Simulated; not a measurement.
Reactions of C₄H₈O (`CCC(C)=O`).

Computed with an electronic-structure code on PBE0-D4/def2-TZVP structures; ΔE is electronic, products minus reactants. CCSD(T)/CBS adds triple-zeta CCSD(T) − MP2 to the extrapolated MP2 energy (def2 sets, frozen cores). This one scheme is used for every species. DFT in def2-TZVPP. Elements past krypton have def2 core potentials. For Se, Te outer-core shells are correlated without core-valence functions, which leaves a few kJ/mol of doubt a bond. Scalar relativity is left out up to krypton. One conformer a species, not always the lowest.

```csv
reaction,CCSD(T)/CBS(def2) (kJ/mol)
`CCC(C)=O` + `NBN` → `CCNBN` + `CC=O`,?
`CCC(C)=O` + `BN[SiH2]O` → `BN[SiH2]OC` + `CC(C)=O`,62
`CCC(C)=O` + H₂ → `CCC=O` + CH₄,-35
`CCC(C)=O` + `CCO` → `CCOCC` + `CC=O`,62
`CCC(C)=O` + `FC1[SiH2]S1` → `CC1(F)[SiH2]S1` + `CCC=O`,13
`CCC(C)=O` + `OB(F)F` → `COB(F)F` + `CCC=O`,?
`CCC(C)=O` + `CC` → `CCCC(C)=O` + CH₄,?
`CCC(C)=O` + `FB(F)[SeH]` → `C[Se]B(F)F` + `CC(C)=O`,3
`CCC(C)=O` + `[SiH3][TeH]` → `CC(=O)[Te][SiH3]` + `CC`,-7
`CCC(C)=O` + H₂Se → `CC(=O)[SeH]` + `CC`,-5
```

(1) Fill in the missing values. (Estimate.)

Largest T1 diagnostic: 0.015, for `CC(=O)[Te][SiH3]`.

Answers

(1) The calculation gave: `CCC(C)=O` + `NBN` → `CCNBN` + `CC=O`: +60.0 kJ/mol; `CCC(C)=O` + `OB(F)F` → `COB(F)F` + `CCC=O`: +87.7 kJ/mol; `CCC(C)=O` + `CC` → `CCCC(C)=O` + CH₄: -5.3 kJ/mol.

Wall times of runs on species here (2 to 16 atoms): PBE0-D4/def2-TZVPP single point (24 runs), 0.05 to 3.6 s each on 2 to 4 threads, plus one NVIDIA H100 GPU for one of the runs; PBE0-D4/def2-TZVP vibrational analysis (19 runs), 0.15 s to 2.9 min each on 2 to 4 threads. They ran on various AMD EPYC, Arm Neoverse and Intel Xeon processors (where recorded). Some hosts and some GPUs were shared with other jobs. The program was a development build.
